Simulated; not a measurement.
All-electron atom: Pu52+ in [Kr] 4d6.

All-electron calculation, Dirac Kohn-Sham, BLYP, spin-unpolarised, spherical densities, finite nucleus; open shells fill j = l - 1/2 first; Fermi nuclear charge, rms radius 5.8948 fm. Program: a radial shooting solver on a logarithmic mesh with Libxc functionals.

Energy parts (hartree):
part                       energy
total                 -27712.5172
kinetic                34737.0782
electron-nucleus      -67665.9067
Hartree                 5605.4369
exchange-correlation    -389.1255

Orbitals (lengths in bohr, moments of r in powers of bohr; <r^-3> diverges for s and p1/2; r(90%) holds 90 % of the orbital's charge):
orbital  occ.  eigenvalue (hartree)  <r^-3>  r(90%)  <1/r>  small-component weight
1s1/2       2             -4577.411       -  0.0246  127.3                1.34e-01
2s1/2       2             -941.7568       -  0.0867  32.36                3.17e-02
2p1/2       2             -913.3115       -  0.0749  32.35                3.19e-02
2p3/2       4             -756.6199   38250  0.0888  23.37                2.67e-02
3s1/2       2             -310.2212       -   0.208  11.87                1.11e-02
3p1/2       2             -297.3502       -   0.200  11.78                1.11e-02
3p3/2       4             -260.2061    9849   0.225  9.419                9.62e-03
3d3/2       4             -240.0388    1752   0.200  9.297                9.45e-03
3d5/2       6             -232.5462    1334   0.207  8.831                9.09e-03
4s1/2       2             -140.6979       -   0.408  5.544                4.79e-03
4p1/2       2             -134.9050       -   0.406  5.463                4.71e-03
4p3/2       4             -122.9177    3299   0.443  4.648                4.22e-03
4d3/2       4             -113.9807   584.0   0.434  4.524                4.05e-03
4d5/2       2             -111.5686   437.5   0.443  4.361                3.93e-03

The highest occupied level is 4d5/2 at -3035.9 eV. Summed over all electrons, <r^2> = 1.845 bohr^2, which gives a Langevin (diamagnetic) susceptibility term of -1.46 x 10^-6 cm^3/mol. The density falls to 0.001 e/bohr^3 at r = 0.85 bohr.

Time and hardware: the run behind this took 0.1 s (wall time) on one thread (processor not recorded).
